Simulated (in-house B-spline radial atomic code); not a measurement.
Ionisation energies along the 69-electron series, configuration 1s2 2s2 2p6 3s2 3p6 3d10 4s2 4p6 4d10 4f14 5s2 5p6 5d3/2(1), as differences of self-consistent energies. Dirac energy differences include first-order Breit, QED and recoil terms. NIST's values go from ground level to ground level; the uncertainty of those that are theory runs from under 0.1 % in few-electron ions to several per cent in heavy many-electron ones. Computed with an all-electron radial atomic-structure program (B-spline basis): Dirac-Hartree-Fock, jj configuration that fills j = l - 1/2 first, finite nuclei.

```
  ion  configuration after  ionisation energy (eV)  IE/(q+1)² (eV)  -ε less Coulomb ΔSCF (eV)  Breit and QED recoil part (eV)  tabulated value (eV)    tabulated kind  computed minus tabulated (eV)
Pu25+            [Xe] 4f14                   667.8         0.98788                     0.5611                        -0.39686                   668  tabulated theory                           -0.2
Am26+            [Xe] 4f14                   710.8         0.97509                    0.56669                        -0.43349                   711  tabulated theory                           -0.2
Cm27+            [Xe] 4f14                   755.1         0.96309                    0.57219                          -0.472                   755  tabulated theory                            0.1
Bk28+            [Xe] 4f14                   800.5         0.95182                    0.57762                        -0.51248                   800  tabulated theory                            0.5
Cf29+            [Xe] 4f14                   847.1         0.94121                    0.58299                        -0.55496                   847  tabulated theory                            0.1
Es30+            [Xe] 4f14                   894.9         0.93121                    0.58828                        -0.59947                   895  tabulated theory                           -0.1
```

Time and hardware: 12 timed runs behind this took 0.49 to 2.1 s of wall time each (median 1.1 s), on one thread (processor not recorded).
